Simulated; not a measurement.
Gas-phase electronic energies from the program, PBE0-D4/def2-TZVP geometries. CCSD(T)/CBS adds triple-zeta CCSD(T) − MP2 to the extrapolated MP2 energy (def2 sets, frozen cores). DFT in def2-TZVPP. def2 core potentials past Kr. For Ge, Sn outer-core shells are correlated without core-valence functions, which leaves a few kJ/mol of doubt a bond. Scalar relativity is left out up to krypton. One conformer a species, not always the lowest.

Consider the redistribution: `C[SiH2][NH][SnH3]` + `[SiH3][GeH2][SH]` → `C[SiH2][GeH2][SH]` + `[SiH3][NH][SnH3]`.

| level | ΔE (eV) |
| --- | --- |
| PBE0-D4 | 0.02 |
| PBE | 0.01 |
| PBE0 | 0.01 |
| MP2/def2-TZVPP | 0.02 |
| SCS-MP2/def2-TZVPP | 0.01 |
| CCSD(T)/def2-TZVPP | 0.03 |
| HF/def2-QZVPP | 0.02 |
| MP2/def2-QZVPP | 0.02 |

Q: What does CCSD(T)/CBS give? (Best estimate.)

A: the program gave: +0.03 eV. The listed levels differ from it by -0.01, -0.02, -0.02, -0.01, -0.02, 0.00, -0.01, -0.01 eV.

Largest T1 diagnostic among the species: 0.012.

CCSD(T)/CBS has its own doubt, a few kJ/mol and more with outer-core shells, so smaller differences from it don't rank the levels.

Wall-clock times of runs on species here (9 to 13 atoms): PBE0-D4/def2-TZVPP single point (4 runs), 3.9 to 5.5 s each; CCSD(T)/def2-TZVPP single point (4 runs), 87 s to 5.8 min each. They ran on 2 to 4 threads of various Arm Neoverse and Intel Xeon processors. The hosts were shared with other jobs. The program was a development build.
